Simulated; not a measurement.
One composition, many first guesses: Al(CH3)(OH)2. Multiplicity 1 throughout.

Each start was first relaxed at a cheaper level, as named. Atoms are numbered as in the pre-relaxed start A:

```xyz
9

Al    -0.6712     0.0000     0.0326
C      1.2762     0.0000    -0.0824
H      1.7210     0.0000     0.9175
H      1.6555    -0.8834    -0.6017
H      1.6555     0.8834    -0.6017
O     -1.5977     1.4224     0.0986
H     -1.2209     2.3020     0.0693
O     -1.5977    -1.4224     0.0986
H     -1.2209    -2.3020     0.0693
```
Charge 0, spin multiplicity 1.

Calculation: frozen-core MP2/def2-TZVP, restricted.

```
                                                                start  first stationary point                                                                                      final structure  point group  ΔE (kcal/mol)
-  ------------------------------------------------------------------  ----------------------  ---------------------------------------------------------------------------------------------------  -----------  -------------
A  trigonal pyramidal; pre-relaxed with B3LYP (VWN5)-D3(BJ)/def2-TZVP       very flat minimum  same bonds, trigonal planar; against C: another conformation, H–O–Al–O torsions 180° against 0/180°           Cs            1.7
B     trigonal planar; pre-relaxed with B3LYP (VWN5)-D3(BJ)/def2-TZVP       very flat minimum                                                                          same bonds, trigonal planar           Cs            0.2
C            T-shaped; pre-relaxed with B3LYP (VWN5)-D3(BJ)/def2-TZVP                 minimum                                                                          same bonds, trigonal planar           Cs            0.0
```

ΔE is the electronic energy of the final structure above the lowest one found. Bonds are judged by distance (1.2 times the sum of covalent radii, 1.32 for bridging hydrogen, 1.5 where pieces are held stiffly; atoms across a flat four-ring of two O, N, S or halogen bridges, and doubly bridged s-block atoms, are not joined). An optimiser finds the nearest stationary point, so a lower structure may exist.
